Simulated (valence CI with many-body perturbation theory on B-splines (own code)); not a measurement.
# Energy levels of Rg LXXXI

Computed by relativistic CI+MBPT: three valence electrons over a frozen Dirac-Fock core [Ar] 3d10, radial functions for each j: 9 s, 9 p, 8 d, 6 f, 3 g, 1 h, with the one-electron correlation potential Σ1, the two-electron term Σ2, the three-electron term Σ3, Breit, model QED; selected CI, second order for the rest, scaled by the run's own slope (own B-spline code, finite nucleus).

The last digits are not significant, and no measured levels were compared; by estimate large intervals hold to a few tenths of a per cent, small ones and those within an open d or f shell to about a per cent. The start configuration was taken from a lighter ion of the sequence.

Levels 1 to 34 of 34, with energies above the lowest level, (4s^2 4p1/2) J=1/2. "Leading %" is the weight of the configuration and term that name the level; weights of strongly mixed levels are sums over their largest components and can fall short, so below about 35 % the name and the second component can differ from the true leading terms, or belong to a minority configuration. In the jj column 3d3/2^4 stands for four electrons in 3d with j = 3/2. Lifetimes count E1, E2, E3, M1 and M2 decay at the calculated energies, and are blank where another channel may lead or the interval is too uncertain; long ones can be off by a factor of two.

```
No.  Configuration  Term    J  E (eV)  Leading %  Lifetime              Leading jj
  1          4s²4p   ²P°  1/2     0.0        100                4s^2 4p1/2 (100 %)
  2          4s4p²    ⁴P  1/2   208.0         47   8.35 ps      4s 4p1/2^2 (100 %)
  3          4s²4p   ²P°  3/2   914.3        100    102 ps      4s^2 4p3/2 (100 %)
  4          4s4p²    ⁴P  3/2  1095.8         87   2.59 ps  4s 4p1/2 4p3/2 (100 %)
  5          4s4p²    ²D  5/2  1111.9         65   19.0 ps   4s 4p1/2 4p3/2 (99 %)
  6          4s4p²    ²D  3/2  1131.2         54   53.8 fs   4s 4p1/2 4p3/2 (95 %)
  7          4s4p²    ²P  1/2  1134.4         68   31.2 fs  4s 4p1/2 4p3/2 (100 %)
  8          4s²4d    ²D  3/2  1218.8         95   24.6 fs       4s^2 4d3/2 (95 %)
  9            4p³   ²P°  3/2  1338.4         46   78.4 fs    4p1/2^2 4p3/2 (94 %)
 10          4s²4d    ²D  5/2  1380.9         99    446 fs       4s^2 4d5/2 (99 %)
 11         4s4p4d   ⁴F°  3/2  1384.7         75    751 fs   4s 4p1/2 4d3/2 (98 %)
 12         4s4p4d   ⁴F°  5/2  1400.5         38   7.25 ps  4s 4p1/2 4d3/2 (100 %)
 13         4s4p4d   ⁴D°  1/2  1423.6         52   26.9 fs  4s 4p1/2 4d3/2 (100 %)
 14         4s4p4d   ²P°  3/2  1428.6         32   21.6 fs   4s 4p1/2 4d3/2 (96 %)
 15         4s4p4d   ⁴P°  5/2  1564.2         38    462 fs  4s 4p1/2 4d5/2 (100 %)
 16         4s4p4d   ²F°  7/2  1577.4         41    524 fs   4s 4p1/2 4d5/2 (99 %)
 17         4s4p4d   ²F°  5/2  1587.4         50    476 fs   4s 4p1/2 4d5/2 (99 %)
 18         4s4p4d   ²P°  3/2  1589.9         40    307 fs   4s 4p1/2 4d5/2 (98 %)
 19          4p²4d    ²D  3/2  1621.9         43   2.39 ps    4p1/2^2 4d3/2 (99 %)
 20          4s²4f   ²F°  5/2  1683.9         99    707 fs       4s^2 4f5/2 (99 %)
 21          4s²4f   ²F°  7/2  1737.9         99   1.32 ps       4s^2 4f7/2 (99 %)
 22          4p²4d    ²D  5/2  1799.4         36    472 fs    4p1/2^2 4d5/2 (97 %)
 23         4s4p4f    ⁴G  5/2  1864.6         67    621 fs   4s 4p1/2 4f5/2 (99 %)
 24         4s4p4f    ⁴G  7/2  1878.5         36    674 fs   4s 4p1/2 4f5/2 (99 %)
 25         4s4p4f    ²D  5/2  1886.6         30    660 fs   4s 4p1/2 4f5/2 (99 %)
 26         4s4p4f    ⁴F  3/2  1887.3         47    544 fs   4s 4p1/2 4f5/2 (99 %)
 27         4s4p4f    ⁴D  7/2  1922.0         39   1.44 ps  4s 4p1/2 4f7/2 (100 %)
 28         4s4p4f    ²G  9/2  1936.0         42   1.55 ps  4s 4p1/2 4f7/2 (100 %)
 29         4s4p4f    ²G  7/2  1940.3         44   1.33 ps   4s 4p1/2 4f7/2 (99 %)
 30         4s4p4f    ²D  5/2  1943.1         42   1.04 ps   4s 4p1/2 4f7/2 (97 %)
 31          4s4p²    ⁴P  5/2  2018.6         65    126 fs      4s 4p3/2^2 (100 %)
 32          4s4p²    ²S  1/2  2047.8         67   43.5 fs      4s 4p3/2^2 (100 %)
 33          4s4p²    ²P  3/2  2052.9         57   21.1 fs      4s 4p3/2^2 (100 %)
 34          4p²4f   ²F°  5/2  2099.0         42    524 fs    4p1/2^2 4f5/2 (99 %)
```

The ionisation energy to 4s² ¹S0 of the next ion comes out as 7556.9 eV. All 34 levels together are meant to be complete up to 2099.4 eV.

The calculation behind this took 29 s on one thread of Arm Neoverse V2. The host was shared with other jobs, which can slow a run.
